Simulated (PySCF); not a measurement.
Dipole response of Fr- (francium, charge -1)

[Rn] 7s2, closed-shell 1S. Calculation: PySCF 2.14, in aug-cc-pVDZ-X2C (9s8p6d1f, 70 functions); the spin-free X2C one-electron Hamiltonian (Gaussian nucleus). Coupled (time-dependent) response in atomic units; α is the mean over directions. A double-zeta set is small for polarisabilities.

```tsv
method	mean α (bohr³)	C₆ (like pair)	S(−4)
MN15	2657	141100	4241000
```

S(−4) is the Cauchy moment in α(ω) = α(0) + S(−4) ω² + …

α(iu) at MN15:

```tsv
u (hartree)	α(iu) (bohr³)
0	2657
0.0500	624.1
0.100	231.6
0.200	79.80
0.300	43.43
0.500	20.60
0.750	11.07
1.00	6.877
1.50	3.344
2.00	1.953
3.00	0.8943
5.00	0.3277
```

For an ion, C₆ is the dispersion term alone; charge-induced terms of lower order in 1/R come first.

Spin-orbit coupling, which splits the p, d and f shells strongly at this Z, is absent.
